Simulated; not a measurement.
Results of a calculation; reference values are marked as such.
All-electron atom: the technetium ion Tc26+ in [Ne] 3p5 4p2 (not the ground configuration).

Level of theory: scalar-relativistic Kohn-Sham, LDA (Slater exchange, Perdew-Wang correlation), spin-polarised, spherical densities, finite nucleus; open shells are filled with parallel spins first (spin-orbit coupling, left out, can overturn this in heavy ions); Fermi nuclear charge, rms radius 4.4112 fm (a radial shooting solver on a logarithmic mesh with Libxc functionals).

Energy parts (eV):
total: -102595.483
kinetic: 106295.672
electron-nucleus: -225137.203
Hartree: 18471.524
exchange-correlation: -2225.476

Orbitals (lengths in bohr, moments of r in powers of bohr; <r^-3> diverges for s and p1/2; r(max) is where P^2 peaks):
[
 {"orbital": "1s up", "occ.": "1", "eigenvalue (eV)": "-22122.89", "r(max)": "0.02231", "<r^-3>": "-", "<r>": "0.03432", "<1/r>": "44.66"},
 {"orbital": "1s down", "occ.": "1", "eigenvalue (eV)": "-22119.77", "r(max)": "0.02231", "<r^-3>": "-", "<r>": "0.03431", "<1/r>": "44.66"},
 {"orbital": "2s up", "occ.": "1", "eigenvalue (eV)": "-4218.792", "r(max)": "0.1257", "<r^-3>": "-", "<r>": "0.1481", "<1/r>": "10.18"},
 {"orbital": "2s down", "occ.": "1", "eigenvalue (eV)": "-4216.011", "r(max)": "0.1257", "<r^-3>": "-", "<r>": "0.1481", "<1/r>": "10.19"},
 {"orbital": "2p up", "occ.": "3", "eigenvalue (eV)": "-3918.659", "r(max)": "0.1003", "<r^-3>": "2819", "<r>": "0.1288", "<1/r>": "9.878"},
 {"orbital": "2p down", "occ.": "3", "eigenvalue (eV)": "-3915.311", "r(max)": "0.1004", "<r^-3>": "2818", "<r>": "0.1288", "<1/r>": "9.878"},
 {"orbital": "3s up", "occ.": "0", "eigenvalue (eV)": "-1538.576", "r(max)": "0.3459", "<r^-3>": "-", "<r>": "0.3684", "<1/r>": "4.012"},
 {"orbital": "3s down", "occ.": "0", "eigenvalue (eV)": "-1530.970", "r(max)": "0.3459", "<r^-3>": "-", "<r>": "0.3683", "<1/r>": "4.012"},
 {"orbital": "3p up", "occ.": "3", "eigenvalue (eV)": "-1442.769", "r(max)": "0.3334", "<r^-3>": "661.9", "<r>": "0.3583", "<1/r>": "3.885"},
 {"orbital": "3p down", "occ.": "2", "eigenvalue (eV)": "-1435.004", "r(max)": "0.3334", "<r^-3>": "662.1", "<r>": "0.3581", "<1/r>": "3.886"},
 {"orbital": "3d up", "occ.": "0", "eigenvalue (eV)": "-1314.652", "r(max)": "0.2685", "<r^-3>": "97.63", "<r>": "0.3192", "<1/r>": "3.709"},
 {"orbital": "3d down", "occ.": "0", "eigenvalue (eV)": "-1307.675", "r(max)": "0.2680", "<r^-3>": "98.06", "<r>": "0.3187", "<1/r>": "3.715"},
 {"orbital": "4p up", "occ.": "2", "eigenvalue (eV)": "-737.8084", "r(max)": "0.7090", "<r^-3>": "238.9", "<r>": "0.7082", "<1/r>": "2.013"},
 {"orbital": "4p down", "occ.": "0", "eigenvalue (eV)": "-726.5950", "r(max)": "0.7083", "<r^-3>": "239.1", "<r>": "0.7093", "<1/r>": "2.012"},
 {"orbital": "4f up", "occ.": "0", "eigenvalue (eV)": "-646.8144", "r(max)": "0.5407", "<r^-3>": "10.01", "<r>": "0.6134", "<1/r>": "1.850"},
 {"orbital": "4f down", "occ.": "0", "eigenvalue (eV)": "-636.8204", "r(max)": "0.5372", "<r^-3>": "10.11", "<r>": "0.6119", "<1/r>": "1.856"},
 {"orbital": "5p up", "occ.": "0", "eigenvalue (eV)": "-444.9913", "r(max)": "1.226", "<r^-3>": "114.0", "<r>": "1.169", "<1/r>": "1.238"},
 {"orbital": "5p down", "occ.": "0", "eigenvalue (eV)": "-440.1205", "r(max)": "1.235", "<r^-3>": "111.5", "<r>": "1.181", "<1/r>": "1.223"}
]

The highest occupied level is 4p up at -737.81 eV. The configuration is held as typed, so some empty levels lie below it. Summed over all electrons, <r^2> = 2.050 bohr^2, which gives a Langevin (diamagnetic) susceptibility term of -1.62 x 10^-6 cm^3/mol. The density falls to 0.001 e/bohr^3 at r = 1.50 bohr. The electron density at the nucleus is 9.996e+04 e/bohr^3 (large components only). The spin density at the nucleus is -8.007 e/bohr^3 (1s -6.544, 2s -1.463). Spin moment in Bohr magnetons: 3.

Timing: the run behind this needed 0.12 s (wall time) on one thread (processor not recorded).
